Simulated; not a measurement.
`[AlH2][SiH2][SiH2][SiH3]` + `O[Si]O` → `O[Si]O[SiH3]` + `[AlH2][SiH2][SiH3]`  (cleavage of the Si–Si bond)

Computed with an electronic-structure code on PBE0-D4/def2-TZVP structures; ΔE is electronic, products minus reactants. CBS: MP2 limit from def2 TZ/QZ plus the TZ coupled-cluster correction, frozen cores. This one scheme is used for every species. Functionals use def2-TZVPP. HSE06 is defined as in plane-wave codes. Each species was taken in one conformer, which may not be the lowest. Close contacts that the SMILES don't draw, and that count in the energies: H···Al 2.01 Å in `[AlH2][SiH2][SiH2][SiH3]`.

Task: Is it downhill or uphill in electronic energy at CCSD(T)/CBS, and by how much? (An estimate is asked.)

Result: the program gave: Downhill: ΔE = -77.7 kJ/mol.

Task: What do these levels give: BLYP-D4, r2SCAN0-D4, r2SCAN, PBE0, r2SCAN0, HSE06, HF/def2-SVP, MP2/def2-SVP, HF/def2-TZVPP, CCSD/def2-TZVPP, CCSD(T)/def2-TZVPP, HF/CBS(def2)? (Estimate.)

Result: The calculation gave: BLYP-D4 -77.5, r2SCAN0-D4 -70.5, r2SCAN -68.2, PBE0 -61.5, r2SCAN0 -72.4, HSE06 -61.3, HF/def2-SVP -125.5, MP2/def2-SVP -88.1, HF/def2-TZVPP -131.4, CCSD/def2-TZVPP -87.9, CCSD(T)/def2-TZVPP -80.2, HF/CBS(def2) -134.3 kJ/mol.

Task: What do rigid-rotor, harmonic-oscillator terms from PBE0-D4/def2-TZVP frequencies (298.15 K, 1 bar) make of the CCSD(T)/CBS value? (Best estimate.)

Result: Computed: ΔZPE = -6.2 kJ/mol, ΔH = -81.9 kJ/mol, ΔS = 36 J/(mol·K), ΔG = -92.6 kJ/mol.

Largest T1 diagnostic among the species: 0.015.

From r2SCAN to r2SCAN0 (25 % exact exchange), in def2-TZVPP and without D4, ΔE moves by −4.2 kJ/mol. At CCSD(T), def2-SVP lies −5.5 kJ/mol from the extrapolated value and def2-TZVPP −2.6 kJ/mol. The D4 term adds +10.5 kJ/mol with B3LYP and +5.7 kJ/mol with PBE0; it sums over pairs of atoms, weighted by their polarisabilities, and B3LYP, whose exchange is more repulsive, gets the larger term.

B3LYP here is the variant with VWN-RPA as its local correlation; programs differ in this.

Wall-clock times of runs on species here (5 to 13 atoms): BLYP-D4/def2-TZVPP single point (4 runs), 0.55 to 3.5 s each on 2 to 4 threads; PBE0-D4/def2-TZVPP single point (4 runs), 0.6 to 5.5 s each on 2 to 4 threads; CCSD(T)/def2-TZVPP single point (4 runs), 3 s to 2.7 min each on 2 to 4 threads, plus one NVIDIA H100 GPU for one of the runs; PBE0-D4/def2-TZVP vibrational analysis (4 runs), 16 s to 4 min each on 2 to 4 threads. They ran on various AMD EPYC, Arm Neoverse and Intel Xeon processors (where recorded). Some hosts and some GPUs were shared with other jobs. The program was a development build.
